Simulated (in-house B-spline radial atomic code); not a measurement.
Configurations of Og, with energies counted from [Rn] 5f14 6d10 7s2 7p6. Method: Dirac-Hartree-Fock, average of configuration, Fermi nucleus of rms radius 6.13519 fm. Calculated with an all-electron radial atomic-structure program (B-spline basis). Energies include first-order Breit, QED and recoil terms.

Occupations are held fixed; configurations that lie above the ionisation limit could autoionise.

```csv
configuration,E - E(ref) (eV),highest orbital,its <r> (bohr)
[Rn] 5f14 6d10 7s1 7p6 (10d3/2)1,33.272,10d3/2,47.18
[Rn] (5f5/2)6 (5f7/2)7 6d10 7s2 7p6 (8d3/2)1,157.98,8d3/2,18.52
[Rn] (5f5/2)5 (5f7/2)8 6d10 7s2 7p6 9s1,166.95,9s1/2,12.85
[Xe] 4f14 5d10 5f14 6s2 (6p1/2)1 (6p3/2)4 6d10 7s2 7p6 10s1,185.01,10s1/2,23.2
```

Problem. Order these further configurations by energy, lowest first.
A. [Rn] 5f14 6d10 7s2 (7p1/2)2 (7p3/2)3 8s1
B. [Rn] (5f5/2)5 (5f7/2)8 6d10 7s2 7p6 (7d3/2)1
C. [Rn] (5f5/2)5 (5f7/2)8 6d10 7s2 7p6 10s1
D. [Rn] 5f14 6d10 7s2 (7p1/2)2 (7p3/2)3 (9p1/2)1

Solution. A (3.8979 eV), D (6.6454 eV), B (166.89 eV), C (167.69 eV).

Run times: 9 timed runs behind this took 3.5 to 13 s of wall time each (median 6.9 s), on one thread (processor not recorded).
